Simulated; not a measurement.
A set of 12 reactions (redistribution), with CCSD(T)/CBS values in kJ/mol:

| reaction | ΔE |
| --- | --- |
| `COB(C)O` + `[SiH3][SbH2]` → `CBOC` + `[OH][SbH][SiH3]` | 139.7 |
| `C[SiH2]N[SiH2]O` + `O[B](F)[GeH3]` → `O[SiH2]B(O)F` + `C[SiH2][NH][GeH3]` | 86.9 |
| `N[SiH]([AlH2])[SiH3]` + `[SiH3]SS` → `[AlH2][S][SiH3]` + `N[SiH]([SiH3])S` | -243.9 |
| `[SiH2]1[SiH2][SiH2]1` + `C#[C][Al]([CH3])[F]` → `C[SiH]1[SiH2][SiH2]1` + `C#[C][AlH][F]` | 10.5 |
| `FBBr` + `C=N[CH](F)[GeH3]` → `C=NBF` + `F[CH]([GeH3])Br` | 14.0 |
| `[CH3][AlH][O][SiH2]O` + `NC([SiH3])=S` → `NC(=S)[SiH2]O` + `[CH3][AlH][O][SiH3]` | 10.6 |
| `N[BH][SnH]([F])[Cl]` + `[OH][GeH]([F])[SiH3]` → `N[BH][GeH]([OH])[F]` + `[F][SnH]([SiH3])[Cl]` | -5.3 |
| `[SiH3]O[SiH](Br)O[SiH3]` + `COBCl` → `CO[SiH](Br)O[SiH3]` + `[SiH3]OBCl` | 20.6 |
| `N=C=C[SiH2][GeH3]` + `O[SiH2][SiH3]` → `O[SiH2][SiH2][GeH3]` + `N=C=C[SiH3]` | -8.6 |
| `O[Si]F` + `COB(Br)C(C)C` → `CC(C)[Si]O` + `COB(F)Br` | 74.5 |
| `F[SiH2][GaH2]` + `F[SiH](F)[NH][GeH3]` → `F[SiH2]N[SiH](F)F` + `[GaH2][GeH3]` | -100.3 |
| `C[Se][AlH][F]` + `PP` → `C[Se]P` + `[F][AlH][PH2]` | 49.3 |

Isolated molecules relaxed with PBE0-D4/def2-TZVP; ΔE leaves out vibrations. CCSD(T)/CBS adds triple-zeta CCSD(T) − MP2 to the extrapolated MP2 energy (def2 sets, frozen cores). This one scheme is used for every species. DFT in def2-TZVPP. B3LYP here is the variant with VWN-RPA as its local correlation; programs differ in this. def2 core potentials past Kr. For Br, Ga, Ge, Sb, Se, Sn outer-core shells are correlated without core-valence functions, which leaves a few kJ/mol of doubt a bond. Scalar relativity is left out up to krypton. Each species was taken in one conformer, which may not be the lowest.

Task: Give the mean, mean absolute and largest difference (level minus CCSD(T)/CBS, kJ/mol) for: PBE-D4, PBE0-D4, B3LYP-D4, ωB97X-V, ωB97M-V, B2PLYP, r2SCAN, PBE0, B3LYP, HF/def2-TZVPP, MP2/def2-TZVPP, CCSD/def2-TZVPP, CCSD(T)/def2-TZVPP, HF/def2-QZVPP. (An estimate is asked.)

Result: Computed: 
```
             level  mean  mean absolute  largest
            PBE-D4   0.1            5.6     24.7
           PBE0-D4   0.4            3.9     12.6
          B3LYP-D4  -0.8            3.2    -11.4
           ωB97X-V  -0.1            2.1     -5.3
           ωB97M-V   0.0            1.8      7.4
            B2PLYP  -0.7            1.8     -6.8
            r2SCAN  -0.4            2.9    -10.0
              PBE0   0.2            4.3     13.8
             B3LYP  -0.8            4.2    -13.4
     HF/def2-TZVPP  -1.0            4.1     13.0
    MP2/def2-TZVPP  -0.4            3.2    -14.5
   CCSD/def2-TZVPP   0.8            2.3     11.8
CCSD(T)/def2-TZVPP   0.8            1.9      9.8
     HF/def2-QZVPP  -1.2            3.4    -11.0
```

The largest T1 diagnostic in the set is 0.018, for `NC([SiH3])=S` (customary mark 0.02).

CCSD(T)/CBS is a level of theory with its own doubt, and the functionals carry their triple-zeta basis error, so these figures describe this set and don't rank the functionals.

Wall-clock times of runs on species here (4 to 17 atoms): PBE-D4/def2-TZVPP single point (48 runs), 0.7 to 9 s each on 2 to 4 threads, plus one NVIDIA H100 GPU for 4 of the runs; B3LYP-D4/def2-TZVPP single point (48 runs), 1.1 to 12 s each on 2 to 4 threads, plus one NVIDIA H100 GPU for 4 of the runs; B97M-V/def2-TZVPP single point (36 runs), 2 to 21 s each on 2 to 4 threads, plus one NVIDIA H100 GPU for one of the runs; CCSD(T)/def2-QZVPP single point (5 runs), 5 to 47 s each on 2 threads, plus one NVIDIA H100 GPU for 4 of the runs; PBE0-D4/def2-TZVP relaxation (48 runs), 5.5 s to 2.5 min each on 2 to 4 threads, plus one NVIDIA H100 GPU for 4 of the runs; PBE0-D4/def2-TZVP vibrational analysis (35 runs), 17 s to 5.9 min each on 2 to 4 threads. They ran on various AMD EPYC, Arm Neoverse and Intel Xeon processors (where recorded). Some hosts and some GPUs were shared, so the times are rough. The program was a development build.
